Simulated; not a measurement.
Two isomers of CH7BOSi: A = `BOC[SiH3]`, B = `CB[SiH2]O`.

Calculated with an electronic-structure code (gas phase, PBE0-D4/def2-TZVP geometries, no zero-point term in ΔE). CCSD(T)/CBS adds triple-zeta CCSD(T) − MP2 to the extrapolated MP2 energy (def2 sets, frozen cores). Functionals use def2-TZVPP. Each species was taken in one conformer, which may not be the lowest.

(1) Which is lower in electronic energy at CCSD(T)/CBS, and by how much? (Best estimate.)

(2) Give E(B) − E(A) in kJ/mol with HF/def2-TZVPP, r2SCAN-D4, CCSD/def2-TZVPP, CCSD(T)/def2-TZVPP, LDA (SPW92), ωB97M-V, PBE0-D4. (Estimate.)

(3) Does the order hold for the free energy at 298.15 K (harmonic terms from PBE0-D4)? (Best estimate.)

Largest T1 diagnostic: 0.014.

Answers

(1) Computed: B, by 34.0 kJ/mol.

(2) The calculation gave: HF/def2-TZVPP -27.8, r2SCAN-D4 -36.1, CCSD/def2-TZVPP -31.0, CCSD(T)/def2-TZVPP -28.8, LDA (SPW92) -25.3, ωB97M-V -28.0, PBE0-D4 -35.3. None reverses the order clearly.

(3) The program gave: Yes: G(B) − G(A) = -35.9 kJ/mol, for one conformer each.

At CCSD(T), def2-SVP lies +41.4 kJ/mol from the extrapolated value and def2-TZVPP +5.1 kJ/mol. From BLYP to BHLYP (50 % exact exchange), in def2-TZVPP and without D4, E(B) − E(A) moves by −6.4 kJ/mol.

Wall-clock times of runs on species here (11 atoms): PBE0-D4/def2-TZVPP single point (2 runs), 3.1 to 3.6 s each; CCSD(T)/def2-TZVPP single point (2 runs), 6.2 to 7.7 min each. They ran on 2 threads of Arm Neoverse V1 or Arm Neoverse V2. The hosts were shared, so the times are rough. The program was a development build.
